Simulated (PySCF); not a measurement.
PySCF input:

```python
from pyscf import gto, scf, dft

mol = gto.M(
    atom='''
    S    -0.09782461   -0.09810101    0.09697156
    O     0.68360418    0.67265921    1.06164456
    O     0.67909813   -1.05375380   -0.68942216
    O    -1.05572735    0.68893691   -0.67652048
    H    -0.89060598   -0.89312236    0.88283969
    ''',
    basis='def2-tzvpd',
    charge=-1,
    spin=0,
    verbose=4,
)

mf = dft.RKS(mol, xc='m062x').density_fit(auxbasis='def2-universal-jkfit')
mf.grids.level = 4
mf.conv_tol = 1e-9
mf.max_cycle = 100
mf.max_memory = 1500
mf.kernel()
if not mf.converged:
    mf = mf.newton()
    mf.kernel(mf.make_rdm1())
mf.analyze()
```

### Question
Predict the final energy.

### Answer
-624.54126 Eh (M06-2X/def2-TZVPD).

It need not be the lowest isomer of its formula.
